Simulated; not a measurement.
The cluster C₂₂⁻. The state is a doublet with charge -1. Geometry PBE-D4/def2-SVP; atoms count from 1.

```xyz
22

C     0.8743   -1.9251    0.2512
C    -0.8955    1.2003    1.5005
C    -1.1935    0.5063    3.9792
C    -1.1481    2.8065    2.4711
C     1.2279   -1.3560   -1.0050
C     1.2060   -3.5544   -1.2888
C    -1.2552    1.4147    2.8914
C    -0.0551   -1.3638    2.5546
C     1.3450   -2.3303   -2.1035
C     0.8592   -1.6618   -3.2153
C    -1.2422    2.5513    1.0237
C     0.6307   -0.2424   -2.9080
C    -1.0668    2.9170   -0.2669
C     0.1509    0.8037   -0.6145
C     0.2969   -1.0329    1.2123
C     0.7599   -0.1160   -1.4727
C     1.0119   -3.3683   -0.0274
C    -0.5945   -0.5458    3.3930
C    -0.0492    0.3490    0.7391
C    -0.3882    1.9616   -2.6149
C    -0.5006    2.0256   -1.1997
C     0.0263    0.9610   -3.2994
```

Single mean-field runs in def2-TZVP are fitted with def2-universal-jkfit. The charge -1 doublet is spin-contaminated (final ⟨S²⟩ up to 2.14, 0.75 for a pure state). Another isomer (doublet) lies 2.76 eV lower at PBE0-D4/def2-TZVP; other spin states weren't run for this one.

(1) Estimate the Mulliken populations from the PBE0/def2-TZVP orbitals of the program.

(2) Where does the spin sit?

(3) And the Mayer bond orders between heavy atoms (over 0.3)?

Answers

(1) 
```json
{"atom": "C1", "charge (e)": "0.03", "spin (α − β)": "-0.11"}
{"atom": "C2", "charge (e)": "0.18", "spin (α − β)": "0.16"}
{"atom": "C3", "charge (e)": "-0.42", "spin (α − β)": "0.01"}
{"atom": "C4", "charge (e)": "-0.21", "spin (α − β)": "0.10"}
{"atom": "C5", "charge (e)": "0.04", "spin (α − β)": "0.04"}
{"atom": "C6", "charge (e)": "-0.06", "spin (α − β)": "-0.80"}
{"atom": "C7", "charge (e)": "0.09", "spin (α − β)": "-0.24"}
{"atom": "C8", "charge (e)": "-0.26", "spin (α − β)": "-0.03"}
{"atom": "C9", "charge (e)": "-0.04", "spin (α − β)": "0.04"}
{"atom": "C10", "charge (e)": "-0.20", "spin (α − β)": "0.50"}
{"atom": "C11", "charge (e)": "0.03", "spin (α − β)": "-0.24"}
{"atom": "C12", "charge (e)": "-0.02", "spin (α − β)": "0.04"}
{"atom": "C13", "charge (e)": "-0.14", "spin (α − β)": "0.93"}
{"atom": "C14", "charge (e)": "0.03", "spin (α − β)": "0.12"}
{"atom": "C15", "charge (e)": "-0.06", "spin (α − β)": "0.05"}
{"atom": "C16", "charge (e)": "0.14", "spin (α − β)": "-0.03"}
{"atom": "C17", "charge (e)": "-0.14", "spin (α − β)": "0.83"}
{"atom": "C18", "charge (e)": "0.25", "spin (α − β)": "-0.05"}
{"atom": "C19", "charge (e)": "-0.04", "spin (α − β)": "-0.08"}
{"atom": "C20", "charge (e)": "-0.17", "spin (α − β)": "0.02"}
{"atom": "C21", "charge (e)": "0.03", "spin (α − β)": "-0.18"}
{"atom": "C22", "charge (e)": "-0.08", "spin (α − β)": "-0.07"}
```
Mulliken values depend strongly on the basis.

(2) Summed by element: C 1.00, of 1 unpaired in all. Largest on single atoms: C13 0.93, C17 0.83, C6 -0.80.

(3) C1–C5 1.28 (1.42 Å); C1–C15 1.19 (1.43 Å); C1–C17 1.10 (1.48 Å); C2–C7 1.05 (1.45 Å); C2–C11 0.98 (1.47 Å); C2–C19 1.26 (1.42 Å); C3–C7 1.18 (1.42 Å); C3–C18 1.16 (1.35 Å); C4–C7 1.14 (1.46 Å); C4–C11 1.03 (1.47 Å); C5–C9 1.08 (1.47 Å); C5–C16 1.17 (1.41 Å); C6–C9 1.09 (1.48 Å); C6–C17 2.10 (1.29 Å); C8–C15 1.25 (1.43 Å); C8–C18 1.80 (1.29 Å); C9–C10 1.55 (1.39 Å); C10–C12 1.20 (1.47 Å); C11–C13 1.52 (1.35 Å); C12–C16 1.17 (1.45 Å); C12–C22 1.25 (1.40 Å); C13–C21 1.25 (1.41 Å); C14–C16 1.20 (1.40 Å); C14–C19 1.25 (1.44 Å); C14–C21 1.14 (1.50 Å); C15–C19 1.15 (1.50 Å); C20–C21 1.23 (1.42 Å); C20–C22 2.27 (1.28 Å).
